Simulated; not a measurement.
Reactions of FGeH₃O₂ (`[OH][GeH]([OH])[F]`).

Computed with an electronic-structure code on PBE0-D4/def2-TZVP structures; ΔE is electronic, products minus reactants. CBS: MP2 limit from def2 TZ/QZ plus the TZ coupled-cluster correction, frozen cores. This one scheme is used for every species, atoms too. DFT in def2-TZVPP. No spin–orbit coupling; open shells (•) take unrestricted orbitals. Spin–orbit coupling would lower the free atoms: a little for F, O; clearly for Ge. Bonds to Ge are less sure, by a few kJ/mol each and by 10 to 20 or more in all where they break to atoms, as the def2 sets lack core-valence functions. Scalar relativity is left out up to krypton. One conformer a species, not always the lowest.

```csv
reaction,B2PLYP (kJ/mol),PBE-D4 (kJ/mol),ωB97M-V (kJ/mol),CCSD(T)/CBS(def2) (kJ/mol)
`[OH][GeH]([OH])[F]` + H₂S → `[OH][GeH]([F])[SH]` + H₂O,0,-13,-3,-6
`[OH][GeH]([OH])[F]` + CH₃OH → `C[O][GeH]([OH])[OH]` + H–F,37,34,35,27
`[OH][GeH]([OH])[F]` → `[OH][Ge]([OH])[F]`• + H•,369,345,373,391
`[OH][GeH]([OH])[F]` + `CF` → `[OH][GeH]([OH])[CH2]F` + H–F,115,100,109,103
`[OH][GeH]([OH])[F]` → F• + Ge• + 3 H• + 2 O•,2449,2513,2471,2504
`[OH][GeH]([OH])[F]` + H–F → `[OH][GeH]([F])[F]` + H₂O,-30,-28,-29,-25
`[OH][GeH]([OH])[F]` + HCl → `[OH][GeH]([OH])[Cl]` + H–F,0,-9,-3,-7
`[OH][GeH]([OH])[F]` + CH₃OH → `C[O][GeH]([OH])[F]` + H₂O,2,1,0,-4
`[OH][GeH]([OH])[F]` + NH₃ → `[NH2][GeH]([OH])[F]` + H₂O,27,24,24,21
`[OH][GeH]([OH])[F]` + H₂O → `[OH][GeH]([OH])[OH]` + H–F,35,34,35,30
```

Largest T1 diagnostic: 0.015, for `[OH][Ge]([OH])[F]`•.

Wall-clock times of runs on species here (2 to 11 atoms): PBE-D4/def2-TZVPP single point (17 runs), 0.2 to 4.4 s each; PBE0-D4/def2-TZVP vibrational analysis (15 runs), 0.8 s to 3.4 min each. They ran on 2 to 4 threads of AMD EPYC 7R13 or Arm Neoverse V1 (where recorded). Some hosts were shared, and the program was a development build.
